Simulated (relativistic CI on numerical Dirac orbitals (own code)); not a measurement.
Radial Dirac CI calculation of Lr III.

Command:

```sh
python run_levels.py task.json out
```

Input:

```
atom Lr  Z=103  charge=2  electrons=101
nucleus A=266  rms_radius_fm=5.9465
hamiltonian dirac-coulomb  breit=on  qed=on  c_scale=1
orbitals kli  potential=per-configuration
slater_scale 1
correlation none
mixing on
grid step=0.0125 r_max=107.9
scf mixing=0.4 start=green max_iterations=150 tolerance=2e-08 node_fill=0.05
configurations
  [Rn] 5f14 7s
end
```

Output:

```
SCF 1: [Rn] 5f14 7s
 iter      energy (Ha)   residual   last orbital (Ha)
    1    -37640.856088   3.26e+00     -1.41149
    2    -37701.097521   1.24e+00     -0.91551
    3    -37705.291954   4.82e-01     -0.80377
    4    -37706.078977   2.52e-01     -0.78186
    5    -37706.210949   6.98e-02     -0.76651
    6    -37706.205952   2.91e-02     -0.75818
    7    -37706.213572   4.87e-03     -0.76015
    8    -37706.215822   4.37e-03     -0.76078
    9    -37706.214908   8.32e-05     -0.76035
   10    -37706.214893   4.98e-06     -0.76034
   11    -37706.214891   4.31e-07     -0.76033
   12    -37706.214891   1.46e-06     -0.76033
   13    -37706.214891   6.55e-09     -0.76033
orbital energies (Ha): 5d3/2 -6.8363  5d5/2 -6.2115  5f5/2 -1.1780  5f7/2 -1.0819  6s -3.2749  6p1/2 -2.3179  6p3/2 -1.6304  7s -0.7603
configuration averages (Ha): Dirac-Coulomb, Breit, QED
  7s                          -37706.214891   57.319971   41.201946
levels: no., configuration, term, J, E (cm-1), weight
   1 7s                     2S   1/2              0.0  1.00
lowest total energy -37607.692974 Ha
end: converged
```
